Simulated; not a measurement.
Results of a calculation; reference values are marked as such.
All-electron atom: the ytterbium ion Yb51+ in [Ar] 3d1. Level of theory: Dirac Kohn-Sham, PBEsol, spin-unpolarised, spherical densities, finite nucleus; open shells fill j = l - 1/2 first; Fermi nuclear charge, rms radius 5.3108 fm (a radial shooting solver on a logarithmic mesh with Libxc functionals).

Spin-orbit splittings of the eigenvalues, e(l+1/2) - e(l-1/2), with zeta = 2 splitting/(2l+1) and mean radii in bohr:

| shell | occ. | splitting (eV) | zeta (eV) | <r> j=l-1/2 | <r> j=l+1/2 |
|---|---|---|---|---|---|
| 2p | 6 | 1062 | 708.0 | 0.06816 | 0.07546 |
| 3p | 6 | 266.4 | 177.6 | 0.1909 | 0.2023 |
| 3d | 1 | 62.41 | 24.97 | 0.1743 | 0.1778 |

The run behind this took 0.07 s on one thread (processor not recorded).
